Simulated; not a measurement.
Reactions of CH7FOSi2, SMILES `C[SiH2]O[SiH2]F`.

Isolated molecules relaxed with PBE0-D4/def2-TZVP; ΔE leaves out vibrations. CBS: MP2 limit from def2 TZ/QZ plus the TZ coupled-cluster correction, frozen cores. This one scheme is used for every species. Each species was taken in one conformer, which may not be the lowest.

(1) Order these by ΔE at CCSD(T)/CBS, lowest first. (Estimate.)
A. `C[SiH2]O[SiH2]F` + `N=CCl` → `C/N=C/Cl` + `F[SiH2]O[SiH3]`
B. `C[SiH2]O[SiH2]F` + `CCCCO` → `CCCCOC` + `F[SiH2]O[SiH3]`
C. `C[SiH2]O[SiH2]F` + `NC(O)O` → `NC(O)(O)[SiH2]F` + `C[SiH2]O`
D. `C[SiH2]O[SiH2]F` + H–F → `C[SiH2]F` + `O[SiH2]F`
E. `C[SiH2]O[SiH2]F` + `OC(F)(F)F` → `C[SiH2]OC(F)(F)F` + `O[SiH2]F`
F. `C[SiH2]O[SiH2]F` + `OBS` → `F[SiH2]OBS` + `C[SiH2]O`
G. `C[SiH2]O[SiH2]F` + `CN[SiH2]Cl` → `CN([SiH2]F)[SiH2]Cl` + `C[SiH2]O`
H. `C[SiH2]O[SiH2]F` + H₂O → `C[SiH2]O[SiH2]O` + H–F

Largest T1 diagnostic: 0.013, for `OBS`.

## Answers

(1) D (-5.5 kcal/mol), E (+4.0 kcal/mol), F (+6.1 kcal/mol), H (+10.7 kcal/mol), G (+14.2 kcal/mol), A (+16.5 kcal/mol), B (+21.5 kcal/mol), C (+39.4 kcal/mol).

Wall-clock times of runs on species here: PBE0-D4/def2-TZVP vibrational analysis (14 runs), 0.8 s to 4.7 min each. They ran on 2 to 4 threads of various AMD EPYC and Arm Neoverse processors (where recorded). Some shared hosts; development build.
